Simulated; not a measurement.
Values are calculated unless marked as measured or tabulated.
Species: the actinium ion Ac81+. Configuration: [He] 2s2 2p3 7d1 (not the ground configuration). Level of theory: Dirac Kohn-Sham, PBEsol, spin-unpolarised, spherical densities, finite nucleus; open shells fill j = l - 1/2 first; Fermi nuclear charge, rms radius 5.6697 fm (a radial shooting solver on a logarithmic mesh with Libxc functionals). Some entries of the table are withheld. Estimate them.

orbital  occ.  eigenvalue (Ry)  <r^2> (bohr^2)
1s1/2       2        -8560.631             (1)
2s1/2       2        -2089.791             (2)
2p1/2       2        -2057.001        0.002767
2p3/2       1        -1802.269        0.003817
7d3/2       1        -140.1701          0.7839
7d5/2       0        -138.7937          0.7996

Answer. 
(1) 1s1/2 <r^2> (bohr^2): 0.0002863
(2) 2s1/2 <r^2> (bohr^2): 0.004038

Cost: the calculation behind this took 0.04 s of wall time on one thread (processor not recorded).
